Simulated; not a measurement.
Reactions of B₂H₆OSi, SMILES `BOB[SiH3]`.

Program: an electronic-structure code. Geometries: PBE0-D4/def2-TZVP. ΔE: electronic, gas phase. CCSD(T)/CBS adds triple-zeta CCSD(T) − MP2 to the extrapolated MP2 energy (def2 sets, frozen cores). This one scheme is used for every species. Elements past krypton have def2 core potentials. For Br, In, Se outer-core shells are correlated without core-valence functions, which leaves a few kJ/mol of doubt a bond. Scalar relativity is left out up to krypton. Each species was taken in one conformer, which may not be the lowest.

Question: Order these by ΔE at CCSD(T)/CBS, lowest first. (Best estimate.)
A. `BOB[SiH3]` → `BO[SiH2]B`
B. `BOB[SiH3]` + `C[SeH]` → `B[Se]C` + `OB[SiH3]`
C. `BOB[SiH3]` → `BOB` + `[SiH2]`
D. `BOB[SiH3]` + `[NH2][Al]([NH2])[F]` → `[NH2][Al]([F])[NH][SiH3]` + `BOB`
E. `BOB[SiH3]` + `[OH][In]([SH])[Br]` → `[SiH3][O][In]([SH])[Br]` + `BOB`
F. `BOB[SiH3]` + silanol → `[SiH3]BO[SiH3]` + `BO`
G. `BOB[SiH3]` + H–F → `BOBF` + SiH₄
H. `BOB[SiH3]` + CH₃NH₂ → `CNB[SiH3]` + `BO`

Answer: G (-181.1 kJ/mol), E (-127.0 kJ/mol), D (-81.7 kJ/mol), H (-59.7 kJ/mol), F (-31.9 kJ/mol), B (+5.0 kJ/mol), A (+28.2 kJ/mol), C (+211.3 kJ/mol).

Largest T1 diagnostic: 0.014, for `OB[SiH3]`.

Wall-clock times of runs on species here: PBE0-D4/def2-TZVP vibrational analysis (16 runs), 0.9 s to 3.5 min each. They ran on 2 to 4 threads of various Arm Neoverse and Intel Xeon processors (where recorded). Some shared hosts; development build.
